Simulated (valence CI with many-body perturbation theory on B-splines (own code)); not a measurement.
Cn29+: electric-dipole lines

Level of theory: valence CI with perturbative core correlation (CI+MBPT): five valence electrons over a frozen Dirac-Fock core [Xe] 4f14 5d10, a basis of 7 s, 7 p, 7 d, 7 f, 4 g, 2 h functions for each j, with the one-electron correlation potential Σ1 (screened to all orders), the two-electron term Σ2, the three-electron term Σ3, Breit, model QED; selected single and double excitations, second order for the rest, scaled by the run's own slope (own B-spline code, finite nucleus).

The last digits are not significant, and no measured levels were compared; by estimate large intervals hold to a few tenths of a per cent, small ones and those within an open d or f shell to about a per cent. Among the levels kept, up to 890 cm⁻¹ of a level comes from second order outside the variational space, and about a tenth of that is noise between levels of different J, which matters for small intervals. The start configuration was taken from a lighter ion of the sequence.

Lines 101 to 150 of 523 in falling wavelength, among levels below 215520 cm⁻¹, chosen from the strongest by gf and those to the six lowest levels. Wavelengths and rates use the calculated energies. Electric multipoles are in the length gauge, E1 and E2 with the static RPA response of the core. Weak lines are less certain than strong ones. Lines between different terms over intervals too small for the method are left out, as are lines whose strength nearly cancels. Where a level lies close to another of its J and parity, the split of strength between their lines is uncertain. The highest levels of a list are the least certain.

Levels are named by their leading jj configuration (3d3/2^4 stands for four electrons in 3d with j = 3/2), which in mixed levels can hold well under half, so a name can repeat and another be missing. Letters in brackets count levels of one name in rising energy.

```csv
λ vac (Å),Upper,Lower,A (s⁻¹),S (a.u.)
2253,(5f5/2^2 5f7/2^2 6s) J=7/2 [i],(5f5/2^3 5f7/2^2) J=7/2 [d],3.38e+03,1.53e-04
2253,(5f5/2^2 5f7/2^2 6s) J=13/2 [f],(5f5/2^3 5f7/2^2) J=13/2 [c],1.78e+03,1.41e-04
2252,(5f5/2^2 5f7/2^2 6s) J=11/2 [e],(5f5/2^2 5f7/2 6s^2) J=9/2 [a],2.84e+03,1.92e-04
2249,(5f5/2^3 5f7/2^2) J=9/2 [g],(5f5/2^3 5f7/2 6s) J=7/2 [f],2.90e+03,1.63e-04
2247,(5f5/2^2 5f7/2^2 6s) J=15/2 [f],(5f5/2^3 5f7/2^2) J=13/2 [d],6.27e+03,5.62e-04
2239,(5f5/2^2 5f7/2^2 6s) J=13/2 [g],(5f5/2^3 5f7/2^2) J=13/2 [d],6.29e+03,4.88e-04
2234,(5f5/2^3 5f7/2^2) J=11/2 [g],(5f5/2^3 5f7/2 6s) J=9/2 [f],8.10e+03,5.35e-04
2220,(5f5/2^3 5f7/2^2) J=9/2 [f],(5f5/2^3 5f7/2 6s) J=9/2 [e],2.47e+03,1.33e-04
2219,(5f5/2^4 5f7/2) J=9/2 [a],(5f5/2^4 6s) J=9/2,9.70e+02,5.23e-05
2219,(5f5/2^2 5f7/2^2 6s) J=7/2 [d],(5f5/2^3 5f7/2^2) J=9/2 [b],2.53e+03,1.09e-04
2216,(5f5/2^2 5f7/2^3) J=7/2 [b],(5f5/2^2 5f7/2^2 6s) J=5/2 [c],2.44e+03,1.05e-04
2193,(5f5/2^2 5f7/2^2 6s) J=17/2 [d],(5f5/2^3 5f7/2^2) J=15/2 [c],9.62e+03,9.02e-04
2186,(5f5/2^2 5f7/2^2 6s) J=11/2 [d],(5f5/2^3 5f7/2^2) J=9/2 [b],2.01e+03,1.24e-04
2185,(5f5/2^2 5f7/2^2 6s) J=5/2 [c],(5f5/2^3 5f7/2^2) J=3/2 [a],4.38e+03,1.35e-04
2184,(5f5/2^4 5f7/2) J=7/2 [c],(5f5/2^3 5f7/2 6s) J=7/2 [b],2.99e+03,1.23e-04
2182,(5f5/2^2 5f7/2 6s^2) J=7/2 [b],(5f5/2^3 5f7/2 6s) J=9/2 [d],8.16e+03,3.35e-04
2174,(5f5/2^2 5f7/2^2 6s) J=13/2 [f],(5f5/2^3 5f7/2^2) J=13/2 [b],2.89e+03,2.05e-04
2163,(5f5/2^3 5f7/2^2) J=7/2 [d],(5f5/2^3 5f7/2 6s) J=9/2 [c],3.21e+03,1.28e-04
2151,(5f5/2^3 5f7/2 6s) J=9/2 [c],(5f5/2^4 5f7/2) J=9/2 [a],5.68e+03,2.79e-04
2102,(5f5/2^2 5f7/2^2 6s) J=11/2 [f],(5f5/2^2 5f7/2 6s^2) J=9/2 [a],1.87e+03,1.03e-04
2096,(5f5/2^2 5f7/2^2 6s) J=17/2 [c],(5f5/2^3 5f7/2^2) J=17/2 [a],3.73e+03,3.05e-04
2085,(5f5/2^2 5f7/2 6s^2) J=9/2 [b],(5f5/2^3 5f7/2 6s) J=9/2 [e],8.58e+03,3.84e-04
2080,(5f5/2^3 5f7/2^2) J=3/2 [e],(5f5/2^2 5f7/2^2 6s) J=5/2 [b],6.59e+03,1.17e-04
2066,(5f5/2^2 5f7/2 6s^2) J=7/2 [b],(5f5/2^3 5f7/2 6s) J=9/2 [c],4.14e+03,1.44e-04
2056,(5f5/2^3 5f7/2^2) J=11/2 [b],(5f5/2^3 5f7/2 6s) J=11/2 [b],2.74e+03,1.41e-04
2052,(5f5/2^2 5f7/2^3) J=17/2 [b],(5f5/2^2 5f7/2^2 6s) J=15/2 [b],5.12e+03,3.93e-04
2043,(5f5/2^2 5f7/2^2 6s) J=15/2 [f],(5f5/2^2 5f7/2 6s^2) J=15/2,2.53e+03,1.70e-04
2023,(5f5/2^2 5f7/2 6s^2) J=5/2 [a],(5f5/2^3 5f7/2 6s) J=7/2 [c],7.05e+03,1.73e-04
2021,(5f5/2^3 5f7/2^2) J=11/2 [e],(5f5/2^3 5f7/2 6s) J=9/2 [c],1.98e+03,9.68e-05
2015,(5f5/2^3 5f7/2 6s) J=7/2 [c],(5f5/2^4 5f7/2) J=5/2 [a],2.97e+03,9.58e-05
2008,(5f5/2^2 5f7/2^2 6s) J=15/2 [e],(5f5/2^2 5f7/2 6s^2) J=13/2,8.31e+03,5.31e-04
2007,(5f5/2^3 5f7/2 6s) J=7/2 [d],(5f5/2^4 5f7/2) J=7/2 [b],3.39e+03,1.08e-04
2003,(5f5/2^3 5f7/2^2) J=9/2 [f],(5f5/2^3 5f7/2 6s) J=7/2 [d],9.71e+03,3.85e-04
2003,(5f5/2^3 5f7/2^2) J=13/2 [b],(5f5/2^3 5f7/2 6s) J=11/2 [b],2.28e+03,1.26e-04
2001,(5f5/2^2 5f7/2^3) J=17/2 [a],(5f5/2^2 5f7/2^2 6s) J=17/2 [a],2.32e+03,1.65e-04
1994,(5f5/2^3 5f7/2^2) J=5/2 [g],(5f5/2^2 5f7/2^2 6s) J=3/2 [a],6.79e+03,1.59e-04
1991,(5f5/2^3 6s^2) J=3/2,(5f5/2^4 6s) J=5/2,3.50e+04,5.45e-04
1980,(5f5/2^3 5f7/2 6s) J=11/2 [e],(5f5/2^4 5f7/2) J=11/2 [b],3.32e+03,1.53e-04
1978,(5f5/2^4 5f7/2) J=11/2 [a],(5f5/2^4 6s) J=9/2,2.16e+02,9.92e-06
1973,(5f5/2^2 5f7/2^2 6s) J=19/2 [b],(5f5/2^3 5f7/2^2) J=21/2,1.20e+04,9.10e-04
1960,(5f5/2 5f7/2^2 6s^2) J=13/2,(5f5/2^3 5f7/2 6s) J=11/2 [e],2.83e+03,1.47e-04
1956,(5f5/2^2 5f7/2^2 6s) J=5/2 [h],(5f5/2^3 5f7/2^2) J=7/2 [c],4.41e+03,9.78e-05
1950,(5f5/2^3 5f7/2 6s) J=5/2 [c],(5f5/2^4 5f7/2) J=3/2 [a],6.16e+03,1.35e-04
1944,(5f5/2^2 5f7/2^2 6s) J=7/2 [e],(5f5/2^3 5f7/2^2) J=5/2 [b],4.84e+03,1.40e-04
1938,(5f5/2^2 5f7/2^2 6s) J=9/2 [h],(5f5/2^3 5f7/2^2) J=11/2 [c],1.21e+04,4.33e-04
1919,(5f5/2^2 5f7/2^2 6s) J=7/2 [h],(5f5/2^3 5f7/2^2) J=5/2 [c],6.45e+03,1.80e-04
1917,(5f5/2 5f7/2^3 6s) J=15/2,(5f5/2^3 5f7/2^2) J=15/2 [c],2.27e+03,1.26e-04
1907,(5f5/2^2 5f7/2^2 6s) J=19/2 [b],(5f5/2^3 5f7/2^2) J=19/2,7.88e+03,5.40e-04
1899,(5f5/2^2 5f7/2 6s^2) J=9/2 [a],(5f5/2^3 5f7/2 6s) J=9/2 [b],5.99e+03,2.03e-04
1894,(5f5/2^2 5f7/2^2 6s) J=11/2 [g],(5f5/2^3 5f7/2^2) J=11/2 [b],2.68e+03,1.08e-04
```

Cost: the calculation behind this needed 22 min of wall time on one thread of Intel Xeon at 2.3 GHz. The host was shared, so the time is rough.
